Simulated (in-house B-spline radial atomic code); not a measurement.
Radial electron density of the bohrium ion Bh⁶⁺, [Rn] 5f14 6d1. Method: scalar-relativistic (X2C) PBE, spin-polarised, spherical fractional occupations, Fermi nucleus of rms radius 5.97332 fm. Calculated with a radial B-spline atomic code at the basis-set limit.

One-electron X2C: radii and densities carry no picture-change correction, so inner-shell <1/r> comes out high (for 1s by about 2 % at Z = 33, 5 % at 54, 10 % at 75, 30 % at 118) and <r> low.

Columns: r (bohr), 4πr²n(r) (electrons per bohr), bar.

```
0.000187    17.92 ####
0.000233    22.89 #####
0.000291    28.92 ######
0.000362    36.01 #######
0.000452    44.59 #########
0.000563    54.62 ###########
0.000702    66.39 #############
0.000875     79.9 ################
 0.00109    95.09 ###################
 0.00136    111.9 ######################
  0.0017    129.7 ##########################
 0.00211      147 ##############################
 0.00264    163.6 #################################
 0.00329    176.7 ###################################
  0.0041    184.6 #####################################
 0.00511    185.5 #####################################
 0.00637    178.5 ####################################
 0.00794    165.2 #################################
  0.0099    149.9 ##############################
  0.0123    140.3 ############################
  0.0154    144.2 #############################
  0.0192    165.3 #################################
  0.0239    196.2 #######################################
  0.0298    219.3 ############################################
  0.0372    216.5 ###########################################
  0.0464    190.6 ######################################
  0.0578      172 ###################################
  0.0721    187.4 ######################################
  0.0899    215.8 ###########################################
   0.112    205.6 #########################################
    0.14    160.2 ################################
   0.174    145.6 #############################
   0.217    165.6 #################################
   0.271    149.2 ##############################
   0.338    93.63 ###################
   0.421    64.89 #############
   0.525    65.64 #############
   0.654     57.5 ############
   0.816    39.61 ########
    1.02    25.25 #####
    1.27    14.88 ###
    1.58    6.882 #
    1.97    2.228 
    2.46   0.4918 
    3.06  0.07677 
    3.82 0.007137 
    4.76 0.0003307 
    5.94 5.407e-06
```

On this grid the curve has 5 maxima, near 0.00511, 0.0298, 0.0899, 0.217, 0.525 bohr.

The 6d up radial function P(r) = rR(r), positive near the nucleus:

```csv
r (bohr),P
0.0041,0.001024
0.00637,0.003039
0.0099,0.008812
0.0154,0.02433
0.0239,0.06093
0.0372,0.1308
0.0578,0.2107
0.0899,0.1843
0.14,-0.07756
0.217,-0.2999
0.338,0.05247
0.525,0.4476
0.816,-0.08828
1.27,-0.8241
1.97,-0.7472
3.06,-0.2361
4.76,-0.01798
```

The calculation behind this took 0.52 s of wall time on one thread (processor not recorded).
